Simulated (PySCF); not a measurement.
Several molecules and their computed UV-vis stick spectra, shuffled. Level of theory: TDDFT CAM-B3LYP/def2-SVPD, vertical, gas phase, core orbitals frozen in the response in PySCF 2.14.0, density-fitted response routines. Geometries: GFN2-xTB; one conformer of each isolated species. Triplets are in the Tamm–Dancoff approximation.

A. `CC(C)=PC(F)(F)F`
B. `C1COCCO1`
C. `C(CCC)(O)=O`
D. `CO/C(=C\Cl)C(=O)Cl`

Lowest singlet levels (six at most, fewer where fewer were computed) with oscillator strengths:

1. 5.96 eV (f 0.000); 7.58 eV (f 0.059); 8.42 eV (f 0.033); 8.46 eV (f 0.003); 8.84 eV (f 0.103); 9.11 eV (f 0.001); T1 5.45 eV
2. 4.65 eV (f 0.000); 4.80 eV (f 0.203); 5.90 eV (f 0.000); 6.23 eV (f 0.000); 6.55 eV (f 0.047); 6.63 eV (f 0.000); T1 3.07 eV
3. 5.02 eV (f 0.010); 5.12 eV (f 0.256); 6.30 eV (f 0.000); 6.50 eV (f 0.000); 7.04 eV (f 0.010); 7.54 eV (f 0.001); T1 2.59 eV
4. 6.99 eV (f 0.000); 7.45 eV (f 0.080); 7.62 eV (f 0.053); 7.73 eV (f 0.000); 7.84 eV (f 0.026); 8.53 eV (f 0.031); T1 6.80 eV

Question: Which spectrum belongs to which structure?

Answer: 1 = C, 2 = D, 3 = A, 4 = B.
- A: S1 at 5.02 eV, HOMO-1→LUMO (97%); Löwdin shares by element: HOMO carbon 45% or more, phosphorus 40%; LUMO carbon 45% or more, phosphorus 36% (atoms not listed hold the other 19%); HOMO -8.63 and LUMO -0.86 eV.
- B: S1 at 6.99 eV, HOMO→LUMO (89%); Löwdin shares by element: HOMO oxygen 56%, carbon 17% or more (atoms not listed hold the other 27%); LUMO carbon 44% (atoms not listed hold the other 56%); HOMO -8.44 and LUMO 1.43 eV; point group C2h, 2 of its 6 listed states under f = 0.0005.
- C: S1 at 5.96 eV, HOMO→LUMO+1 (94%); S1 has the pattern of n→π* at C=O; HOMO -9.68 and LUMO 1.04 eV; point group Cs, 1 of its 6 listed states under f = 0.0005.
- D: S1 at 4.65 eV, HOMO-1→LUMO (86%); Löwdin shares by element: HOMO carbon 42% or more, oxygen 24% or more, chlorine 21% or more; LUMO carbon 58% or more, oxygen 23% or more (atoms not listed hold the other 19%); HOMO -8.71 and LUMO -1.17 eV.

Time and hardware: 4 timed runs behind this (TDDFT CAM-B3LYP/def2-SVPD; inputs of 12 to 14 atoms) needed 27 to 51 s of wall time each, on one thread of Arm Neoverse V1 or Arm Neoverse V2 (where recorded). Some hosts were shared with other jobs.
